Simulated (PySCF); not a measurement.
F$_{2}$Sr, charge -1, doublet, at a GFN2-xTB geometry (such geometries of metal compounds can be far from the true shape) (a state made from the parent by changing its charge; the spin is typed, not shown lowest) (core potentials on Sr) (in this run its highest filled SCF level lies above zero, so its values depend strongly on the basis, on diffuse functions most of all); PySCF with CAMB3LYP/def2-SVP, TDA.

This input is right and runs as meant.

Here is a job for PySCF.
```python
from pyscf import gto, scf, dft, tdscf

mol = gto.M(
    atom='''
Sr    0.07648453    0.00420112   -0.01095842
F    -0.42259801    1.47025293   -1.23238264
F     0.09966334   -1.48799101    1.27865152
''',
    basis='def2-svp',
    ecp={'Sr': 'def2-svp'},
    charge=-1,
    spin=1,
    verbose=4,
)

mf = dft.UKS(mol)
mf.xc = 'camb3lyp'
mf.kernel()
td = mf.TDA()
td.nstates = 5
td.kernel()
td.analyze(verbose=3)
```

It converges to -230.27715 Eh.

Edit:
```diff
 td.nstates = 5
+td.analyze()
 td.kernel()
```

Q: What happens when this is run?

A: td.analyze() was called ahead of td.kernel(). The run stops with an error: `TypeError: unsupported operand type(s) for *: 'NoneType' and 'float'`.

Edit:
```diff
 td = mf.TDA()
-td.nstates = 5
+td.nstate = 5
 td.kernel()
```

Q: Predict the outcome of the edited job.

A: td.nstate is no attribute, so the default of three states ran. The run ends without an error and gives excitation energies of 1.58, 1.63, 2.09 eV, where the correct input gives 1.58, 1.63, 2.09, 2.10, 2.85 eV.

Edit:
```diff
 ''',
-    basis='def2-svp',
-    ecp={'Sr': 'def2-svp'},
+    basis='sto-3g',
     charge=-1,
```

Q: What happens when this is run?

A: A minimal basis was used for excited states. The run ends without an error and gives excitation energies of 2.51, 2.71, 2.72, 3.40, 3.40 eV, where the correct input gives 1.58, 1.63, 2.09, 2.10, 2.85 eV.
